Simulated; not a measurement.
Reaction (formal exchange of groups at a C–Si bond): `OC[Si]1(Cl)CS1` + `BO` → `OBCO` + `Cl[SiH]1CS1`

Gas-phase electronic energies from the program, PBE0-D4/def2-TZVP geometries. CBS: MP2 limit from def2 TZ/QZ plus the TZ coupled-cluster correction, frozen cores. This one scheme is used for every species. DFT in def2-TZVPP. Each species was taken in one conformer, which may not be the lowest.

`OC[Si]1(Cl)CS1`:

Cartesian coordinates in Å:
```
O 1.217 0.438 -1.526
C 0.171 1.161 -0.915
Si -0.692 0.098 0.365
Cl -2.264 1.059 1.237
C 0.232 -1.171 1.298
S -0.790 -1.929 -0.092
H 0.893 -0.450 -1.724
H 0.610 2.037 -0.430
H -0.565 1.535 -1.641
H 1.301 -1.293 1.150
H -0.114 -1.485 2.278
```

`BO`:

Z-matrix (Å, degrees):
```
B
O 1 1.348
H 1 1.196 2 116.8
H 1 1.202 2 120.7 3 -180.0
H 2 0.961 1 113.5 3 180.0
```

`OBCO`:

Cartesian coordinates in Å:
```
O 1.495 0.305 0.238
B 0.518 -0.192 -0.560
C -0.941 -0.128 -0.011
O -1.093 0.447 1.271
H 2.379 0.250 -0.131
H 0.780 -0.657 -1.637
H -1.562 0.419 -0.739
H -1.357 -1.149 -0.012
H -0.220 0.704 1.581
```

`Cl[SiH]1CS1`:

Z-matrix (Å, degrees):
```
Si
C 1 1.827
S 1 2.068 2 57.3
Cl 1 2.037 2 119.4 3 -109.4
H 1 1.472 2 122.3 3 107.8
H 2 1.086 1 121.1 3 -104.4
H 2 1.086 1 119.3 3 104.3
```

(1) Is it downhill or uphill in electronic energy at CCSD(T)/CBS, and by how much? (An estimate is asked.)

(2) What do these levels give: r2SCAN-D4, PBE0-D4, r2SCAN, MP2/def2-TZVPP, HF/def2-QZVPP, MP2/CBS(def2)? (Best estimate.)

Largest T1 diagnostic among the species: 0.014.

Results:

(1) The calculation gave: Downhill: ΔE = -8.6 kJ/mol.

(2) The calculation gave: r2SCAN-D4 -8.5, PBE0-D4 -7.7, r2SCAN -10.1, MP2/def2-TZVPP -3.3, HF/def2-QZVPP -19.3, MP2/CBS(def2) -5.2 kJ/mol.

The D4 term adds +8.3 kJ/mol with B3LYP and +4.9 kJ/mol with PBE0; it sums over pairs of atoms, weighted by their polarisabilities, and B3LYP, whose exchange is more repulsive, gets the larger term. In def2-TZVPP, CCSD(T) changes the Hartree–Fock value by +11.9 kJ/mol (the triples alone add +3.2 kJ/mol) and MP2 changes it by +15.2 kJ/mol.

B3LYP here is the variant with VWN-RPA as its local correlation; programs differ in this.

Wall times of runs on species here (5 to 11 atoms): PBE0-D4/def2-TZVPP single point (4 runs), 0.65 to 31 s each on 2 to 4 threads; r2SCAN-D4/def2-TZVPP single point (4 runs), 1.5 to 39 s each on 2 to 4 threads; MP2/def2-QZVPP single point (3 runs), 13 s to 1.9 min each on 2 to 4 threads; CCSD(T)/def2-QZVPP single point, 37 s on 2 threads; CCSD(T)/def2-TZVPP single point (4 runs), 2.5 s to 9.1 min each on 2 to 4 threads; PBE0-D4/def2-TZVP vibrational analysis (3 runs), 13 s to 1.8 min each on 2 threads. They ran on Arm Neoverse V2 or Intel Xeon at 2.5 GHz (where recorded). Some hosts were shared, and the program was a development build.
